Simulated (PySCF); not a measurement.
C$_{3}$H$_{9}$Ge, charge +1, singlet, at a GFN2-xTB geometry (a state made from the parent by changing its charge). Base run: DF-CAMB3LYP/6-31G** in PySCF.

The PySCF input:
```python
from pyscf import gto, scf, dft

mol = gto.Mole()
mol.atom = '''
    C     2.24179960    0.95467985   -0.30867039
    C     1.59912706   -0.22662882    0.25093381
    C     0.60594374   -0.20521044    1.20547533
    Ge   -1.02886502   -0.15190208   -0.23707568
    H     3.30600160    0.91695911   -0.05305008
    H     1.82214256    1.88668458    0.06494793
    H     2.22196757    0.92946703   -1.40174215
    H     1.93871457   -1.18624272   -0.12979799
    H     0.38988272   -1.11917883    1.75162660
    H     0.44296562    0.71536734    1.76117375
    H    -0.86239139   -1.33011980   -1.14172615
    H    -0.87414516    1.17737129   -0.90595940
    H    -2.14267976   -0.26648479    0.75451655
'''
mol.basis = '6-31g**'
mol.charge = 1
mol.verbose = 4
mol.build()

mf = dft.RKS(mol)
mf.xc = 'camb3lyp'
mf = mf.density_fit(auxbasis='def2-universal-jkfit')
mf.kernel()
mf.analyze()
```

The base run was repeated with changes; each row names its change, and settings that it needs were set with it.

```json
[
 {"change": "base", "ΔE vs base (kcal/mol)": "0.000", "<S^2>": "0.000", "SCF cycles": "10"},
 {"change": "charge = 2; multiplicity = 4", "ΔE vs base (kcal/mol)": "506.9", "<S^2>": "3.759", "SCF cycles": "31"},
 {"change": "charge = 0; multiplicity = 2", "ΔE vs base (kcal/mol)": "-128.7", "<S^2>": "0.758", "SCF cycles": "13"},
 {"change": "charge = 2; multiplicity = 4; reference = restricted open-shell", "ΔE vs base (kcal/mol)": "509.1", "<S^2>": "3.750", "SCF cycles": "23"},
 {"change": "charge = 1; multiplicity = 5", "ΔE vs base (kcal/mol)": "292.5", "<S^2>": "6.014", "SCF cycles": "33"},
 {"change": "charge = 1; multiplicity = 3", "ΔE vs base (kcal/mol)": "103.5", "<S^2>": "2.006", "SCF cycles": "14"},
 {"change": "reference = unrestricted", "ΔE vs base (kcal/mol)": "0.000", "<S^2>": "0.000", "SCF cycles": "11"},
 {"change": "charge = 2; multiplicity = 2", "ΔE vs base (kcal/mol)": "382.7", "<S^2>": "0.758", "SCF cycles": "17"},
 {"change": "charge = 2; multiplicity = 2; reference = restricted open-shell", "ΔE vs base (kcal/mol)": "383.8", "<S^2>": "0.750", "SCF cycles": "14"},
 {"change": "charge = 1; multiplicity = 3; reference = restricted open-shell", "ΔE vs base (kcal/mol)": "105.0", "<S^2>": "2.000", "SCF cycles": "11"},
 {"change": "charge = 3; multiplicity = 1", "ΔE vs base (kcal/mol)": "932.0", "<S^2>": "0.000", "SCF cycles": "22"}
]
```

Open shells are given as the SCF converged; they aren't shown to be the lowest states, and a large step between rows can be another state.

All states are at the same geometry, so the differences are vertical. Another spin state of an ion may lie lower. Anions depend strongly on diffuse functions, and one that lies above the neutral species isn't bound at this level. A row whose <S^2> is well above S(S+1) is a mixture of spin states.
